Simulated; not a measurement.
H$_{4}$Al$_{2}$Cl$_{4}$N$_{2}$, singlet, geometry from GFN2-xTB (such geometries of metal compounds can be far from the true shape); R2SCAN/STO-3G run with an electronic-structure code.

Here is a job for the program.
Input:
```yaml
crystal:
  periodic: [false, false, false]
  atoms:
    - {symbol: Al, position_ang: [1.40360769, -0.05099675, -0.00351083]}
    - {symbol: Al, position_ang: [-1.40345705, 0.05111296, 0.02057478]}
    - {symbol: N, position_ang: [0.05092467, 1.39002055, 0.04211067]}
    - {symbol: H, position_ang: [0.06737732, 2.02949774, -0.75144030]}
    - {symbol: H, position_ang: [0.07950776, 1.97980361, 0.87298077]}
    - {symbol: Cl, position_ang: [2.36981653, -0.07336495, 1.78020033]}
    - {symbol: Cl, position_ang: [2.22593445, -0.09407221, -1.85641160]}
    - {symbol: N, position_ang: [-0.05000619, -1.38931201, 0.06192980]}
    - {symbol: H, position_ang: [-0.08038873, -2.03953521, -0.72242445]}
    - {symbol: H, position_ang: [-0.06384576, -1.96772137, 0.90113016]}
    - {symbol: Cl, position_ang: [-2.33802841, 0.09788747, 1.82059530]}
    - {symbol: Cl, position_ang: [-2.25837189, 0.06904878, -1.81793466]}
basis:
  gaussian:
    orbitals: STO-3G
hamiltonian:
  xc: r2scan
```

The log (banner, timings and long lists left out):

```
Functional definition: r2SCAN
779 factors; integrals over basis functions are off by at most 5.4e-5 eV
mean field evaluation 1: about -65592.4581 eV, gradient 4.0e1 eV
mean field evaluation 2: about -65593.7240 eV, gradient 3.6e1 eV
mean field evaluation 4: about -65597.9541 eV, gradient 1.4e0 eV
mean field evaluation 8: about -65597.9271 eV, gradient 2.2e-3 eV
mean field -65597.92710855 eV, -2410.6793573673 hartree, gradient 6.7e-5 eV, S^2 0.000000; 0 other end points of the search recorded, 0 dependent functions left out
reference -65597.92711499 eV, -2410.6793576038 hartree; 56, 56 occupied and 12, 12 virtual orbitals, 779 factors
Total energy: -65597.92711499 eV, -2410.6793576038 hartree
```
